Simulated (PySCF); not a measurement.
All runs: PySCF with density fitting, gas phase, non-relativistic, closed shells, each molecule at its own PBE0-D3(BJ)/def2-SVP geometry. Shieldings use GIAOs. All basis functions are spherical. Starting from PBE0/aug-cc-pVDZ, one thing was changed at a time: the basis to 6-311+G(2d,p), the basis to pcSseg-2, the basis to pcSseg-0.

Changes against PBE0/aug-cc-pVDZ in 4 molecules:

```csv
molecule,changed to,mean 1H shielding (ppm),HOMO energy (eV),mean 13C shielding (ppm)
CBOCC,"6-311+G(2d,p)",+0.19,-0.02,-9.2
CBOCC,pcSseg-2,-0.07,-0.01,-13.3
CBOCC,pcSseg-0,+1.18,+0.05,-5.9
BOCCC,"6-311+G(2d,p)",+0.21,-0.02,-9.2
BOCCC,pcSseg-2,-0.03,-0.01,-13.8
BOCCC,pcSseg-0,+1.17,+0.07,-4.2
CC(C)BP,"6-311+G(2d,p)",+0.17,-0.01,-8.7
CC(C)BP,pcSseg-2,-0.10,-0.01,-12.4
CC(C)BP,pcSseg-0,+1.48,-0.07,-2.4
CB(C)CO,"6-311+G(2d,p)",+0.22,-0.01,-10.0
CB(C)CO,pcSseg-2,-0.10,-0.01,-13.7
CB(C)CO,pcSseg-0,+1.37,+0.49,-8.2
```

For `BCCOC` the PBE0/aug-cc-pVDZ run gave mean 1H shielding 27.17 ppm, HOMO energy -7.43 eV, mean 13C shielding 140.9 ppm. The changed runs lost their labels:

| run | mean 1H shielding (ppm) | HOMO energy (eV) | mean 13C shielding (ppm) |
| --- | --- | --- | --- |
| A | 27.17 | -7.46 | 125.4 |
| B | 27.39 | -7.44 | 130.5 |
| C | 28.34 | -7.16 | 133.4 |

Task: Which run belongs to which change?

Result: A: pcSseg-2; B: 6-311+G(2d,p); C: pcSseg-0.

```
run  change of mean 1H shielding (ppm), here / mean of the others  change of HOMO energy (eV), here / mean of the others  change of mean 13C shielding (ppm), here / mean of the others  next best match
  A                                                  0.00 / -0.07                                          -0.03 / -0.01                                                  -15.5 / -13.3    6-311+G(2d,p)
  B                                                 +0.22 / +0.20                                          -0.01 / -0.02                                                   -10.4 / -9.3         pcSseg-2
  C                                                 +1.17 / +1.30                                          +0.27 / +0.13                                                    -7.5 / -5.2    6-311+G(2d,p)
```

Each run is given to the change whose mean effect on the other molecules lies nearest, every quantity measured in units of its scatter between molecules.

Task: Would one quantity have been enough? Give each run to the change with the nearest mean effect on that quantity alone.

Result: mean 1H shielding: 3 of 3 runs rightly; mean 13C shielding: 2 of 3 runs rightly; HOMO energy: 1 of 3 runs rightly.

Only sets that this rule tells apart clearly are shown.

Wall-clock times with 14 to 15 atoms in the input: PBE0/pcSseg-0 NMR shielding (5 runs), 3.4 to 11 s each; PBE0/6-311+G(2d,p) NMR shielding (5 runs), 13 to 43 s each; PBE0/aug-cc-pVDZ NMR shielding (5 runs), 15 to 45 s each; PBE0/pcSseg-2 NMR shielding (5 runs), 31 s to 1.7 min each. They ran on one thread of various Arm Neoverse processors. The times give a sense of scale, and aren't a controlled comparison. The hosts were shared with other jobs.
